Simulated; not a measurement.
Pa IV, 88 electrons, occupied as [Rn] 5f2. Method: Dirac Kohn-Sham, PBE, spin-unpolarised, spherical densities, point nucleus; open shells fill j = l - 1/2 first; computed with a radial shooting solver on a logarithmic mesh with Libxc functionals.

Radial electron density D(r) = 4 pi r^2 rho(r):

| r (bohr) | D(r) (e/bohr) |
|---|---|
| 0.002551 | 66.94 |
| 0.003458 | 89.32 |
| 0.004686 | 112.5 |
| 0.006351 | 131.6 |
| 0.008607 | 140.3 |
| 0.01176 | 135.6 |
| 0.01594 | 125.0 |
| 0.0216 | 126.4 |
| 0.02927 | 150.1 |
| 0.03967 | 174.4 |
| 0.05376 | 164.5 |
| 0.07345 | 141.6 |
| 0.09954 | 159.5 |
| 0.1349 | 163.4 |
| 0.1828 | 113.7 |
| 0.2478 | 111.6 |
| 0.3358 | 114.8 |
| 0.4551 | 62.99 |
| 0.6218 | 39.13 |
| 0.8427 | 29.68 |
| 1.142 | 15.74 |
| 1.548 | 9.426 |
| 2.098 | 4.543 |
| 2.843 | 1.063 |
| 3.884 | 0.09491 |
| 5.263 | 0.003143 |

D(r) has 4 maxima, at r = 0.00896, 0.0426, 0.120, 0.298 bohr, and minima at 0.0184, 0.0752, 0.213 bohr, inside which lie 2.07, 10.88, 30.21 electrons.

The calculation behind this took 0.28 s on one thread (processor not recorded).
